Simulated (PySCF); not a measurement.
C6H12F2O.
SMILES with atom numbers: `[CH3:1][CH2:2][O:3][C@H:4]([CH2:5][CH3:6])[CH:7]([F:8])[F:9]` (hydrogens: H10, H11, H12 on C1; H13, H14 on C2; H15 on C4; H16, H17 on C5; H18, H19, H20 on C6; H21 on C7)

Geometry (PBE0-D3(BJ)/def2-SVP, Å), atoms numbered from 1 in this order:
```xyz
21
C6H12F2O angstrom
C      2.757   -0.682   -0.567
C      1.632   -0.438    0.408
O      0.560    0.154   -0.291
C     -0.592    0.432    0.455
C     -1.812    0.210   -0.424
C     -1.929   -1.227   -0.898
C     -0.522    1.863    0.962
F      0.523    2.013    1.810
F     -1.647    2.173    1.646
H      3.613   -1.149   -0.059
H      3.092    0.266   -1.012
H      2.429   -1.345   -1.381
H      1.966    0.214    1.233
H      1.297   -1.393    0.861
H     -0.654   -0.223    1.348
H     -1.735    0.888   -1.292
H     -2.707    0.514    0.140
H     -2.047   -1.919   -0.049
H     -2.796   -1.360   -1.561
H     -1.026   -1.523   -1.451
H     -0.397    2.583    0.133
```

Level: PBE0/pcSseg-1 in PySCF, non-relativistic, on one gas-phase PBE0-D3(BJ)/def2-SVP geometry that isn't relaxed in the solvent. The solvent is an IEF-PCM continuum (Bondi radii, 1.10 Å for H, scaled by 1.2). Specific hydrogen bonds and non-electrostatic terms are outside this model.

```tsv
run	E − E(gas) (kJ/mol)	HOMO (eV)	HOMO–LUMO gap (eV)	dipole (D)
gas	0.00	-7.60	9.03	1.44
P	-13.37	-7.52	9.15	1.59
Q	-15.98	-7.52	9.17	1.60
```

**Question.** The runs were made in methanol and tetrahydrofuran. Which run belongs to which solvent?

**Answer.** P = tetrahydrofuran, Q = methanol. The dielectric constants are 7.426 (tetrahydrofuran), 32.61 (methanol), and the energy falls further as ε rises. In this model the ground state sees the solvent through ε alone.

**Question.** How constant is the ratio of the lowering to (ε − 1)/(2ε + 1)?

**Answer.** 
| solvent | (ε − 1)/(2ε + 1) | E − E(gas) (kJ/mol) | ratio (kJ/mol) | polarisation term (kJ/mol) |
| --- | --- | --- | --- | --- |
| tetrahydrofuran | 0.405 | -13.37 | -33.0 | -14.42 |
| methanol | 0.477 | -15.98 | -33.5 | -17.53 |

The ratio changes by +1.5 % in size from tetrahydrofuran to methanol. The polarisation term is half the interaction of the solute with the induced surface charges.

Run times: 3 timed runs behind this (PBE0/pcSseg-1 NMR shielding; inputs of 21 atoms) took 67 to 83 s of wall time each, on one thread of Arm Neoverse N1. The hosts were shared, so the times are rough.
